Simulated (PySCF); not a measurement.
Vertical ionisation energy: calculation against experiment

These are calculated values, ωB97X-D3(BJ)/ma-def2-TZVP in PySCF (grid level 2) at geometries from PBE0-D3(BJ)/def2-SVP. ωB97X-D3(BJ) is ωB97X-V with D3(BJ) in place of VV10.

| molecule | computed / eV | measured / eV | difference |
| --- | --- | --- | --- |
| `CN=P(C)(C)C` (C4H12NP) | 7.58 | 7.67 | -0.09 |
| `C1COC1` (C3H6O) | 9.76 | 9.68 | 0.08 |
| `C[Si](C)(C)C#P` (C4H9PSi) | 9.78 | 9.90 | -0.12 |
| N-methylmethanimine, `C=NC` (C2H5N) | 9.91 | 9.95 | -0.04 |
| `C[Si](C)(C)C` (C4H12Si) | 10.53 | 10.40 | 0.13 |
| `[GeH3][Br]` (BrGeH3) | 10.82 | 10.72 | 0.10 |

Measured values: NIST Chemistry WebBook, evaluated or the median of agreeing entries (photoelectron band maxima). Mean signed difference 0.01 eV, mean absolute 0.09 eV, over these rows.

Question: What do calculation and experiment give for methylarsine, `C[AsH2]` (CH5As)?

Answer: Computed 9.72 eV, measured 9.50 eV.

Cost: 7 timed runs behind this (inputs of 5 to 18 atoms) took 2.1 to 34 min of wall time each (median 5.1 min), on one thread of various AMD EPYC and Arm Neoverse processors. The hosts were shared, so the times are rough.
